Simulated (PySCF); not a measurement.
In(Cl)2(Me)(NH3) (CH6Cl2InN), SMILES N.[Cl][In]([CH3])[Cl] (of its parts, which are bonded in the computed structure), neutral, multiplicity 1.

Coordinates come from a B3LYP-D3(BJ)/def2-SVP optimisation. The structure was generated by enumeration; whether it is a known compound was not checked. The def2 effective core potentials stand for the cores of In; spin–orbit coupling is left out.

Two levels are set side by side: PBE/def2-TZVP (PySCF) and CAM-B3LYP/def2-TZVP (PySCF). Same geometry, gas phase. Differences are taken from unrounded values.

```json
[
 {"quantity": "orbital gap (eV)", "CAM-B3LYP": "9.23", "PBE": "4.86", "PBE minus CAM-B3LYP": "-4.37"},
 {"quantity": "highest occupied level (eV)", "CAM-B3LYP": "-9.21", "PBE": "-6.63", "PBE minus CAM-B3LYP": "2.59"},
 {"quantity": "lowest empty level (eV)", "CAM-B3LYP": "0.01", "PBE": "-1.77", "PBE minus CAM-B3LYP": "-1.78"},
 {"quantity": "dipole moment (D)", "CAM-B3LYP": "5.95", "PBE": "5.81", "PBE minus CAM-B3LYP": "-0.14"},
 {"quantity": "mean polarisability (bohr³)", "CAM-B3LYP": "83.3", "PBE": "88.4", "PBE minus CAM-B3LYP": "5.0"}
]
```

Without exact exchange PBE keeps part of each electron's self-repulsion, which lifts occupied levels and narrows the gap. Loosely held outer electrons make PBE densities more polarisable. Differences between two approximate levels are no errors against the true value.

Rough cost on one machine, each run with all the roots and properties that it gave: CAM-B3LYP against PBE within a factor of 2.
